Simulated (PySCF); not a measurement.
# Two-component Hartree-Fock for Pa⁸⁰⁺ (protactinium, charge +80)

Start: [Ne] 3s1; 3s1/2 filled at m_j = +1/2. Calculated with PySCF 2.14 in an uncontracted even-tempered set (17 s from 33 bohr⁻², ratio 2.4; 14 p from 43 bohr⁻², ratio 2.4; 4 d from 140 bohr⁻², ratio 2.6; 4 f from 200 bohr⁻², ratio 2.6): generalised Hartree-Fock with the X2C-1e Hamiltonian and a Gaussian nucleus; one run each with spin-orbit coupling (SO) switched off, then screened by Boettger's factors.

| spinor shell | electrons | ε, spin-free (eV) | ε, screened SO (eV) | weight of nominal j (screened SO) | rms radius, screened SO (bohr) |
| --- | --- | --- | --- | --- | --- |
| 1s1/2 | 2 | -121419.7 | -121365.4 | 1.000 | 0.0155 |
| 2s1/2 | 2 | -28901.2 | -28887.6 | 1.000 | 0.0619 |
| 2p1/2 | 2 | -25447.1 | -28201.4 | 1.000 | 0.0519 |
| 2p3/2 | 4 | -25447.1 | -24468.4 | 1.000 | 0.0608 |
| 3s1/2 | 1 | -11853.0 | -11850.5 | 1.000 | 0.149 |

```json
{"quantity": "E (hartree)", "spin-free": "-18071.43392", "screened SO": "-18132.07352"}
{"quantity": "M_J", "spin-free": "1/2", "screened SO": "1/2"}
{"quantity": "⟨J²⟩", "spin-free": "0.750", "screened SO": "0.750"}
{"quantity": "⟨L²⟩", "spin-free": "0.000", "screened SO": "0.091"}
{"quantity": "⟨S²⟩", "spin-free": "0.750", "screened SO": "0.841"}
```

Each row is a mean over spinors that exchange with the open shell spreads, by up to 25.500 eV (1s1/2).

Breit and QED terms are absent; they matter most for the inner s and p1/2 levels.

Densities and radii are taken from the X2C orbitals without a picture-change correction, which distorts them close to the nucleus.

Without spin-orbit coupling the j labels of p, d and f shells carry no meaning; the spin-free column gives the mean over the occupied spinors of each nl shell.
